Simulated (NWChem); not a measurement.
Molecule: C5H4O; SMILES C#CC1=CCO1

```xyz
10

C     -0.0621     2.6724     0.0000
C      0.0137     1.4618     0.0000
C      0.1092     0.0494     0.0000
C      1.0669    -0.9029     0.0000
C     -0.0611    -1.8905     0.0000
O     -0.9935    -0.7782     0.0000
H     -0.1299     3.7452     0.0000
H      2.1520    -0.9351     0.0000
H     -0.1921    -2.5072    -0.9040
H     -0.1921    -2.5072     0.9040
```
Atoms are numbered in this order, from 1.

Computed with NWChem. Pople sets run with spherical d functions. All runs use the structure optimised with PBE0/def2-SVP. Level: M05-2X/6-31G* with COSMO at NWChem's default radii, gas-phase geometry; rows give the dielectric constant.

```tsv
dielectric constant	electrostatic solvation energy (kcal/mol)	dipole in solution (D)
2.0	[?]	[?]
2.4	-3.1	1.70
7.6	-4.8	1.86
20.7	-5.3	1.92
46.7	-5.5	1.93
```

**Question.** Some entries are withheld; supply them.

**Answer.** 
- 2.0, electrostatic solvation energy (kcal/mol): -2.6
- 2.0, dipole in solution (D): 1.66
